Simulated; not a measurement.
Reaction (isomerisation): `C=[CH][AlH][NH2]` → `C[N]1[CH2][AlH]1`

Calculated with an electronic-structure code (gas phase, PBE0-D4/def2-TZVP geometries, no zero-point term in ΔE). CBS: MP2 limit from def2 TZ/QZ plus the TZ coupled-cluster correction, frozen cores. DFT in def2-TZVPP. One conformer a species, not always the lowest.

CCSD(T)/CBS gives +186.0 kJ/mol.

Another level gave +216.0 kJ/mol. Which?
A. CAM-B3LYP/def2-TZVPP
B. PBE-QIDH/def2-TZVPP
C. HF/def2-TZVPP
D. PBE0/def2-TZVPP

C. HF/def2-TZVPP 216.0, PBE0 164.0, CAM-B3LYP 181.6, PBE-QIDH 169.2 kJ/mol.

Largest T1 diagnostic among the species: 0.015.

From PBE to PBE0 (25 % exact exchange), in def2-TZVPP and without D4, ΔE moves by +5.8 kJ/mol. At CCSD(T), def2-SVP lies −18.3 kJ/mol from the extrapolated value and def2-TZVPP −2.3 kJ/mol. In def2-TZVPP, CCSD(T) changes the Hartree–Fock value by −32.3 kJ/mol (the triples alone add −3.6 kJ/mol) and MP2 changes it by −39.3 kJ/mol.

CCSD(T)/CBS has its own doubt, a few kJ/mol and more with outer-core shells, so smaller differences from it don't rank the levels.

Wall times of runs on species here (10 atoms): CCSD(T)/def2-SVP single point (2 runs), 2.9 to 3.3 s each; PBE0-D4/def2-TZVP vibrational analysis (2 runs), 2.3 to 2.6 min each. They ran on 2 threads of Arm Neoverse V1 or Arm Neoverse V2. The hosts were shared with other jobs. The program was a development build.
